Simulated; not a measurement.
The numbers below are computed, except where a source is named.
O+, 7 electrons, occupied as [He] 2s2 2p3. Level of theory: scalar-relativistic Kohn-Sham, SOGGA, spin-polarised, spherical densities, finite nucleus; open shells are filled with parallel spins first; Fermi nuclear charge, rms radius 2.6991 fm (a radial shooting solver on a logarithmic mesh with Libxc functionals).

Local quantities along the radius. ELF = 1/(1 + alpha^2) is the electron localisation function; alpha = (tau - tau_W)/tau_unif compares the Pauli kinetic energy density with that of the uniform gas (summed over spins). tau is taken from the large components.

```
   r/bohr * ELF (the largest magnitude, 1, reaches the edge; | marks zero)
  0.01056 |                                                      *
    0.013 |                                                      *
    0.016 |                                                      *
   0.0197 |                                                      *
  0.02426 |                                                      *
  0.02986 |                                                      *
  0.03706 |                                                      *
  0.04563 |                                                      *
  0.05618 |                                                      *
  0.06917 |                                                      *
  0.08517 |                                                      *
   0.1049 |                                                      *
   0.1291 |                                                      *
    0.159 |                                                      *
   0.1957 |                                                    *
    0.241 |                                           *
   0.2967 |                    *
   0.3653 |        *
   0.4497 |         *
   0.5537 |                       *
   0.6817 |                                        *
   0.8394 |                                               *
    1.042 |                                                *
    1.283 |                                               *
    1.579 |                                            *
    1.944 |                                  *
    2.394 |                  *
    2.947 |    *
    3.629 |*
    4.468 *
```

On this mesh the ELF has minima near r = 0.41 bohr, which separate the shells, and maxima near 1.0 (0.89).

Self-consistent cycle (total energy in hartree, residual of the potential): 1: -74.133871, 1e+00; 2: -74.216443, 7e-01; 3: -74.261648, 7e-02; 4: -74.262114, 3e-02; 5: -74.262230, 6e-03; 6: -74.262241, 5e-05; 7: -74.262241, 3e-05; 8: -74.262241, 2e-06; 9: -74.262241, 2e-06; 10: -74.262241, 2e-06; 11: -74.262241, 1e-06; 12: -74.262241, 2e-07; 13: -74.262241, 2e-07; 14: -74.262241, 2e-07; 15: -74.262241, 1e-07; 16: -74.262241, 1e-07; 17: -74.262241, 4e-08; 18: -74.262241, 3e-08; 19: -74.262241, 3e-08; 20: -74.262241, 1e-08; 21: -74.262241, 7e-09; 22: -74.262241, 8e-10.

Time and hardware: the run behind this took 0.09 s on one thread of Arm Neoverse V2. The host was shared with other jobs.
